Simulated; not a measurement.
# Nudged elastic band run: C₂H₈FGa

The input (input.yaml):

```yaml
crystal:
  periodic: [false, false, false]
  atoms:
    - { symbol: Ga, position_ang: [-0.457168, 0.015317, 0.208499] }
    - { symbol: C, position_ang: [-0.406477, 0.185674, 2.232615] }
    - { symbol: H, position_ang: [-1.446199, 0.433677, 2.544163] }
    - { symbol: H, position_ang: [-0.246291, -0.794023, 2.762894] }
    - { symbol: C, position_ang: [0.590598, 1.228898, 2.754049] }
    - { symbol: H, position_ang: [0.567144, 1.335268, 3.860015] }
    - { symbol: H, position_ang: [1.635339, 0.986362, 2.466477] }
    - { symbol: H, position_ang: [0.375961, 2.23036, 2.325727] }
    - { symbol: H, position_ang: [0.597892, 0.880264, -0.593251] }
    - { symbol: H, position_ang: [-1.711657, -0.669429, -0.468509] }
    - { symbol: F, position_ang: [0.783902, -1.852189, 0.648591] }
    - { symbol: H, position_ang: [0.555755, -1.56448, 1.533231] }
basis:
  gaussian: { orbitals: def2-SVP }
hamiltonian:
  xc: pbe
  dispersion: d4
neb:
  order_check: false
  images: 5
  f_tol: 0.05
  max_iterations: 60
  final_atoms:
    - { symbol: Ga, position_ang: [0.07439802, 0.20267125, -0.48140522] }
    - { symbol: C, position_ang: [-0.04111569, -0.38484155, 3.16497199] }
    - { symbol: H, position_ang: [-1.00543405, -0.36588528, 3.71164228] }
    - { symbol: H, position_ang: [0.76398725, -0.54872889, 3.90904712] }
    - { symbol: C, position_ang: [0.18453462, 0.91192324, 2.39185355] }
    - { symbol: H, position_ang: [0.19183644, 1.81220238, 3.04075284] }
    - { symbol: H, position_ang: [1.15948023, 0.91117366, 1.85745679] }
    - { symbol: H, position_ang: [-0.6408676, 1.09979663, 1.66162779] }
    - { symbol: H, position_ang: [1.52610477, 0.71879761, -0.78221446] }
    - { symbol: H, position_ang: [-1.35014597, 0.78826295, -0.79200288] }
    - { symbol: F, position_ang: [0.03010667, -1.47864566, 0.11828297] }
    - { symbol: H, position_ang: [-0.05408569, -1.25102733, 2.47448822] }
  initial_path:
    images:
      - { positions_ang: [[-0.457168, 0.015317, 0.208499], [-0.406477, 0.185674, 2.232615], [-1.446199, 0.433677, 2.544163], [-0.246291, -0.794023, 2.762894], [0.590598, 1.228898, 2.754049], [0.567144, 1.335268, 3.860015], [1.635339, 0.986362, 2.466477], [0.375961, 2.23036, 2.325727], [0.597892, 0.880264, -0.593251], [-1.711657, -0.669429, -0.468509], [0.783902, -1.852189, 0.648591], [0.555755, -1.56448, 1.533231]] }
      - { positions_ang: [[-0.31997056, 0.0048807, 0.14049514], [-0.26894046, 0.12719611, 2.26633195], [-1.29636738, 0.20453138, 2.60598068], [0.08658205, -0.77179726, 2.74063676], [0.52418265, 1.2855489, 2.775077], [0.71366557, 1.32805273, 3.81898371], [1.41548029, 1.29652589, 2.32041377], [0.07506259, 2.14749571, 2.56365588], [0.83031202, 0.56008993, -0.66543239], [-1.61481983, -0.43608645, -0.56258727], [0.4014037, -1.86058227, 0.65349575], [0.29220837, -1.47015634, 1.61745002]] }
      - { positions_ang: [[-0.18277312, -0.0055556, 0.07249127], [-0.13140392, 0.06871821, 2.30004891], [-1.14653577, -0.02461424, 2.66779836], [0.4194551, -0.74957153, 2.71837953], [0.4577673, 1.34219979, 2.79610499], [0.86018714, 1.32083746, 3.77795242], [1.19562157, 1.60668978, 2.17435054], [-0.22583583, 2.06463142, 2.80158477], [1.06273204, 0.23991585, -0.73761379], [-1.51798266, -0.20274391, -0.65666554], [0.0189054, -1.86897555, 0.65840049], [0.02866174, -1.37583268, 1.70166905]] }
      - { positions_ang: [[-0.04557568, -0.0159919, 0.00448741], [0.00613262, 0.01024032, 2.33376586], [-0.99670415, -0.25375987, 2.72961604], [0.75232815, -0.72734579, 2.69612229], [0.39135195, 1.39885069, 2.81713299], [1.0067087, 1.31362218, 3.73692112], [0.97576286, 1.91685367, 2.0282873], [-0.52673424, 1.98176712, 3.03951365], [1.29515206, -0.08025822, -0.80979518], [-1.42114548, 0.03059864, -0.75074381], [-0.36359291, -1.87736882, 0.66330524], [-0.23488488, -1.28150903, 1.78588807]] }
      - { positions_ang: [[-0.00558444, 0.05689582, -0.1574768], [-0.00961682, -0.12145364, 2.61083457], [-0.99961412, -0.291135, 3.05695812], [0.75621452, -0.66780682, 3.10043057], [0.32241284, 1.23654154, 2.67537318], [0.73508462, 1.47981558, 3.50486503], [1.03700199, 1.581627, 1.9713438], [-0.5647787, 1.68777696, 2.58021837], [1.3721363, 0.18609372, -0.80060161], [-1.39747898, 0.28315341, -0.76449683], [-0.23235971, -1.7444611, 0.48163115], [-0.17461849, -1.27134846, 2.01542145]] }
      - { positions_ang: [[0.03440679, 0.12978354, -0.31944101], [-0.02536625, -0.25314759, 2.88790328], [-1.00252409, -0.32851014, 3.3843002], [0.76010089, -0.60826786, 3.50473885], [0.25347373, 1.07423239, 2.53361337], [0.46346053, 1.64600898, 3.27280894], [1.09824111, 1.24640033, 1.91440029], [-0.60282315, 1.3937868, 2.12092308], [1.44912053, 0.45244567, -0.79140803], [-1.37381248, 0.53570818, -0.77824985], [-0.10112652, -1.61155338, 0.29995706], [-0.11435209, -1.2611879, 2.24495483]] }
      - { positions_ang: [[0.07439802, 0.20267125, -0.48140522], [-0.04111569, -0.38484155, 3.16497199], [-1.00543405, -0.36588528, 3.71164228], [0.76398725, -0.54872889, 3.90904712], [0.18453462, 0.91192324, 2.39185355], [0.19183644, 1.81220238, 3.04075284], [1.15948023, 0.91117366, 1.85745679], [-0.6408676, 1.09979663, 1.66162779], [1.52610477, 0.71879761, -0.78221446], [-1.35014597, 0.78826295, -0.79200288], [0.03010667, -1.47864566, 0.11828297], [-0.05408569, -1.25102733, 2.47448822]] }
```

Command:

```bash
$ dft run input.yaml --threads 4 --pin off --max-ram 5120MiB --backend cpu --events-out ev --progress --plain --runs-dir out
```

Output, in part (warnings, iteration lines, the closing report on the highest movable image, with atoms numbered from 0):

```
NEB end point (image 0): max|allowed force component| = 2.605e-2 eV/Å (the criterion of neb.relax_end_points is 1.000e-2)
NEB end point (image 6): max|allowed force component| = 2.029e-2 eV/Å (the criterion of neb.relax_end_points is 1.000e-2)
NEB iter   1: max|band force component| = 7.151e0 eV/Å  barrier→ = 2.6629 eV  barrier← = 3.8204 eV  Δτ_max = 0.2000 Å  (196 SCF iters)
NEB iter   2: max|band force component| = 3.363e0 eV/Å  barrier→ = 0.6723 eV  barrier← = 1.8298 eV  Δτ_max = 0.2000 Å  (159 SCF iters)
NEB iter   3: max|band force component| = 1.168e0 eV/Å  barrier→ = 0.5038 eV  barrier← = 1.6614 eV  Δτ_max = 0.2000 Å  (142 SCF iters)
NEB iter   4: max|band force component| = 6.004e-1 eV/Å  barrier→ = 0.3791 eV  barrier← = 1.5366 eV  Δτ_max = 0.1997 Å  (152 SCF iters)
NEB iter   5: max|band force component| = 4.469e-1 eV/Å  barrier→ = 0.3196 eV  barrier← = 1.4771 eV  CI = image 3  Δτ_max = 0.1994 Å  (147 SCF iters)
NEB iter   6: max|band force component| = 5.322e-1 eV/Å  barrier→ = 0.2967 eV  barrier← = 1.4542 eV  CI = image 3  Δτ_max = 0.0996 Å  (141 SCF iters)
NEB iter   7: max|band force component| = 2.288e-1 eV/Å  barrier→ = 0.2917 eV  barrier← = 1.4492 eV  CI = image 3  Δτ_max = 0.1291 Å  (148 SCF iters)
NEB iter   8: max|band force component| = 1.716e-1 eV/Å  barrier→ = 0.2874 eV  barrier← = 1.4449 eV  CI = image 3  Δτ_max = 0.1937 Å  (144 SCF iters)
NEB iter   9: max|band force component| = 1.137e0 eV/Å  barrier→ = 0.2864 eV  barrier← = 1.4440 eV  CI = image 3  Δτ_max = 0.0989 Å  (144 SCF iters)
NEB iter  10: max|band force component| = 1.080e-1 eV/Å  barrier→ = 0.2862 eV  barrier← = 1.4437 eV  CI = image 3  Δτ_max = 0.0550 Å  (145 SCF iters)
NEB iter  11: max|band force component| = 1.088e-1 eV/Å  barrier→ = 0.2859 eV  barrier← = 1.4435 eV  CI = image 3  Δτ_max = 0.0275 Å  (146 SCF iters)
NEB iter  12: max|band force component| = 6.387e-2 eV/Å  barrier→ = 0.2854 eV  barrier← = 1.4429 eV  CI = image 3  Δτ_max = 0.0275 Å  (151 SCF iters)
NEB iter  13: max|band force component| = 2.833e-2 eV/Å  barrier→ = 0.2844 eV  barrier← = 1.4419 eV  CI = image 3  Δτ_max = 0.0274 Å  (143 SCF iters)
NEB iter  14: max|band force component| = 8.389e-2 eV/Å  barrier→ = 0.2828 eV  barrier← = 1.4403 eV  CI = image 3  Δτ_max = 0.0550 Å  (30 SCF iters)
NEB iter  15: max|band force component| = 3.963e-2 eV/Å  barrier→ = 0.2804 eV  barrier← = 1.4379 eV  CI = image 3  Δτ_max = 0.0432 Å  (146 SCF iters)
NEB iter  16: max|band force component| = 8.957e-2 eV/Å  barrier→ = 0.2767 eV  barrier← = 1.4343 eV  CI = image 3  Δτ_max = 0.1102 Å  (29 SCF iters)
NEB iter  17: max|band force component| = 6.739e-2 eV/Å  barrier→ = 0.2714 eV  barrier← = 1.4290 eV  CI = image 3  Δτ_max = 0.0967 Å  (146 SCF iters)
NEB iter  18: max|band force component| = 9.289e-2 eV/Å  barrier→ = 0.2649 eV  barrier← = 1.4225 eV  CI = image 3  Δτ_max = 0.0488 Å  (146 SCF iters)
NEB iter  19: max|band force component| = 6.341e-2 eV/Å  barrier→ = 0.2598 eV  barrier← = 1.4173 eV  CI = image 3  Δτ_max = 0.0494 Å  (145 SCF iters)
NEB iter  20: max|band force component| = 3.090e-1 eV/Å  barrier→ = 0.2548 eV  barrier← = 1.4124 eV  CI = image 3  Δτ_max = 0.0245 Å  (145 SCF iters)
NEB iter  21: max|band force component| = 3.945e-1 eV/Å  barrier→ = 0.2523 eV  barrier← = 1.4099 eV  CI = image 3  Δτ_max = 0.0122 Å  (152 SCF iters)
NEB iter  22: max|band force component| = 1.093e-1 eV/Å  barrier→ = 0.2510 eV  barrier← = 1.4086 eV  CI = image 3  Δτ_max = 0.0244 Å  (153 SCF iters)
NEB iter  23: max|band force component| = 6.363e-2 eV/Å  barrier→ = 0.2485 eV  barrier← = 1.4060 eV  CI = image 3  Δτ_max = 0.0486 Å  (150 SCF iters)
NEB iter  24: max|band force component| = 6.402e-2 eV/Å  barrier→ = 0.2432 eV  barrier← = 1.4008 eV  CI = image 3  Δτ_max = 0.0966 Å  (146 SCF iters)
NEB iter  25: max|band force component| = 6.822e-2 eV/Å  barrier→ = 0.2326 eV  barrier← = 1.3901 eV  CI = image 3  Δτ_max = 0.0488 Å  (146 SCF iters)
NEB iter  26: max|band force component| = 6.943e-2 eV/Å  barrier→ = 0.2275 eV  barrier← = 1.3851 eV  CI = image 3  Δτ_max = 0.0491 Å  (146 SCF iters)
NEB iter  27: max|band force component| = 2.751e-1 eV/Å  barrier→ = 0.2225 eV  barrier← = 1.3801 eV  CI = image 3  Δτ_max = 0.0245 Å  (145 SCF iters)
NEB iter  28: max|band force component| = 2.093e-1 eV/Å  barrier→ = 0.2200 eV  barrier← = 1.3776 eV  CI = image 3  Δτ_max = 0.0245 Å  (148 SCF iters)
NEB iter  29: max|band force component| = 2.258e-1 eV/Å  barrier→ = 0.2175 eV  barrier← = 1.3750 eV  CI = image 3  Δτ_max = 0.0122 Å  (147 SCF iters)
NEB iter  30: max|band force component| = 6.872e-2 eV/Å  barrier→ = 0.2162 eV  barrier← = 1.3738 eV  CI = image 3  Δτ_max = 0.0244 Å  (151 SCF iters)
NEB iter  31: max|band force component| = 6.255e-2 eV/Å  barrier→ = 0.2136 eV  barrier← = 1.3712 eV  CI = image 3  Δτ_max = 0.0244 Å  (146 SCF iters)
NEB iter  32: max|band force component| = 5.990e-2 eV/Å  barrier→ = 0.2110 eV  barrier← = 1.3686 eV  CI = image 3  Δτ_max = 0.0489 Å  (147 SCF iters)
NEB iter  33: max|band force component| = 5.481e-2 eV/Å  barrier→ = 0.2058 eV  barrier← = 1.3634 eV  CI = image 3  Δτ_max = 0.0966 Å  (144 SCF iters)
NEB iter  34: max|band force component| = 1.153e-1 eV/Å  barrier→ = 0.1958 eV  barrier← = 1.3534 eV  CI = image 3  Δτ_max = 0.0490 Å  (144 SCF iters)
NEB iter  35: max|band force component| = 1.878e-1 eV/Å  barrier→ = 0.1910 eV  barrier← = 1.3486 eV  CI = image 3  Δτ_max = 0.0244 Å  (147 SCF iters)
NEB iter  36: max|band force component| = 5.995e-2 eV/Å  barrier→ = 0.1886 eV  barrier← = 1.3461 eV  CI = image 3  Δτ_max = 0.0489 Å  (148 SCF iters)
NEB iter  37: max|band force component| = 5.048e-2 eV/Å  barrier→ = 0.1839 eV  barrier← = 1.3415 eV  CI = image 3  Δτ_max = 0.0488 Å  (147 SCF iters)
NEB iter  38: max|band force component| = 1.484e-1 eV/Å  barrier→ = 0.1793 eV  barrier← = 1.3369 eV  CI = image 3  Δτ_max = 0.0243 Å  (147 SCF iters)
NEB iter  39: max|band force component| = 3.195e-2 eV/Å  barrier→ = 0.1772 eV  barrier← = 1.3347 eV  CI = image 3  Δτ_max = 0.0000 Å  (291 SCF iters)
Total energy: -57274.65609223 eV, -2104.8047892331 hartree
Atom 0 at    -0.497409    -0.075278     0.184507 Å, force    -0.009570    -0.008440     0.001467 eV/Å
Atom 1 at    -0.187328    -0.024727     2.330291 Å, force     0.017497     0.006488    -0.027376 eV/Å
Atom 2 at    -1.254986     0.118794     2.605395 Å, force    -0.002598     0.019215     0.010735 eV/Å
Atom 3 at     0.117158    -0.853907     3.019439 Å, force    -0.027594     0.002209     0.014586 eV/Å
Atom 4 at     0.674051     1.211050     2.631713 Å, force    -0.010185    -0.014846     0.009742 eV/Å
Atom 5 at     0.665048     1.478146     3.709392 Å, force     0.006421    -0.003924     0.000839 eV/Å
Atom 6 at     1.730865     1.050877     2.335779 Å, force     0.001081    -0.011079    -0.001070 eV/Å
Atom 7 at     0.324664     2.105608     2.075762 Å, force     0.004297    -0.008007    -0.002653 eV/Å
Atom 8 at     0.573288     0.825153    -0.530319 Å, force    -0.008525     0.008204    -0.002169 eV/Å
Atom 9 at    -1.985769    -0.389822    -0.204671 Å, force     0.001107    -0.013507    -0.000393 eV/Å
Atom 10 at     0.427043    -1.861009     0.607768 Å, force     0.014574    -0.009826    -0.027152 eV/Å
Atom 11 at     0.252174    -1.169186     1.509444 Å, force     0.013495     0.033513     0.023444 eV/Å
Dipole moment:    -0.055877     0.224343     0.324977 e Å
```

It converged. The band force fell under the threshold earlier too, but the program's further tests of the path sent the band on. Neighbouring images differ by up to 1.3 eV, so the band resolves the path poorly. A vibrational analysis at the climbing image gives one clearly imaginary mode, 760i cm⁻¹: a first-order saddle point. The orbitals stay closed-shell, which can raise the energy where a bond breaks towards radicals; this wasn't checked here.

Final band (atoms are numbered from 1 in the order of the input):

| image | path coordinate (Å) | energy (kJ/mol) | Ga1–C2 (Å) | F11–H12 (Å) | C2–H12 (Å) |
| --- | --- | --- | --- | --- | --- |
| 0 | 0.00 | 0.0 | 2.03 | 0.96 | 2.12 |
| 1 | 0.37 | 0.8 | 2.04 | 0.96 | 2.03 |
| 2 | 0.73 | 5.6 | 2.07 | 1.00 | 1.78 |
| 3 | 1.10 | 17.1 | 2.17 | 1.15 | 1.48 |
| 4 | 2.80 | -105.9 | 3.06 | 2.52 | 1.12 |
| 5 | 4.50 | -108.3 | 3.47 | 2.33 | 1.11 |
| 6 | 6.20 | -111.7 | 3.70 | 2.37 | 1.11 |

Time of the run: 5.8 min on 4 threads of Arm Neoverse N1 (shared host), peak memory 0.17 GiB.
